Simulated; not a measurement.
All-electron atom: neutral europium in [Xe] 4f7 6s2 (the NIST ground configuration). Method: scalar-relativistic Kohn-Sham, B86b exchange with PBE correlation, spin-polarised, spherical densities, point nucleus; open shells are filled with parallel spins first (spin-orbit coupling, left out, can overturn this in heavy ions); computed with a radial shooting solver on a logarithmic mesh with Libxc functionals.

Unscreened Slater integrals over Kohn-Sham orbitals (eV). They are taken over the spin-up orbitals.

\begin{tabular}{lr}
integral & value \\ \hline
F0(6s,6s) & 5.8386 \\
F0(6s,4f) & 7.6162 \\
G3(6s,4f) & 0.27345 \\
F0(6s,5p) & 7.3479 \\
G1(6s,5p) & 0.49803 \\
F0(6s,5s) & 7.4477 \\
G0(6s,5s) & 0.25850 \\
F0(4f,4f) & 27.118 \\
F2(4f,4f) & 12.473 \\
F4(4f,4f) & 7.7490 \\
F6(4f,4f) & 5.5538 \\
F0(4f,5p) & 17.931 \\
F2(4f,5p) & 6.3838 \\
G2(4f,5p) & 3.6384 \\
G4(4f,5p) & 2.7334 \\
F0(4f,5s) & 20.241 \\
G3(4f,5s) & 4.1412 \\
F0(5p,5p) & 15.167 \\
F2(5p,5p) & 8.1344 \\
F0(5p,5s) & 16.310 \\
G1(5p,5s) & 10.842 \\
F0(5s,5s) & 17.823 \\
\end{tabular}

Derived for the open shells (J is the average intra-shell exchange parameter used in DFT+U). 4f: F4/F2 = 0.621, F6/F2 = 0.445, J = (286 F2 + 195 F4 + 250 F6)/6435 = 1.005 eV.

Time and hardware: the calculation behind this took 0.38 s of wall time on one thread of Arm Neoverse N1. The host was shared, so the time is rough.
